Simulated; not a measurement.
The gradient vanishes at this geometry of [WF4(OH)]+.

```xyz
7

W      0.0013     0.0007    -0.3694
F     -0.9039    -1.5678    -0.4361
F     -0.9036     1.5694    -0.4330
F      1.8123     0.0010    -0.4297
F      0.0037     0.0021    -2.2050
O     -0.0028    -0.0016     1.4471
H     -0.0071    -0.0039     2.4261
```
Charge +1, spin multiplicity 1.

A frequency calculation with PBE/def2-TZVP with def2 ECPs, restricted as run follows. What does it show?

Minimum. Modes (cm⁻¹): 109, 109, 206, 206, 277, 321, 321, 497, 497, 707, 756, 756, 756, 828, 3650. Spin–orbit coupling is left out, which matters for heavy atoms.
